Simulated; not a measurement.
The numbers below are computed, except where a source is named.
Isoelectronic series with 55 electrons, each ion in its NIST ground configuration. Level of theory: Dirac Kohn-Sham, BLYP, spin-unpolarised, spherical densities, point nucleus; open shells fill j = l - 1/2 first (a radial shooting solver on a logarithmic mesh with Libxc functionals). Total energies (hartree) and mean radii <r> (bohr):

ion            configuration  E (hartree)   4d5/2   4d3/2   4p3/2
Cs                  [Xe] 6s1   -7790.9771  0.8415  0.8311  0.7483
Eu8+   [Kr] 4d10 4f5 5s2 5p2  -10836.2001  0.6486  0.6389  0.6045
Lu16+          [Kr] 4d10 4f9  -14491.7888  0.5293  0.5198  0.5067
Au24+          [Kr] 4d10 4f9  -18799.8051  0.4379  0.4289  0.4287
Fr32+          [Kr] 4d10 4f9  -23815.0252  0.3733  0.3643  0.3702
Am40+          [Kr] 4d10 4f9  -29622.1673  0.3252  0.3161  0.3250
Lr48+          [Kr] 4d10 4f9  -36347.9387  0.2881  0.2787  0.2891

Time and hardware: 7 timed runs behind this took 0.12 to 0.15 s of wall time each (median 0.13 s), on one thread (processor not recorded).
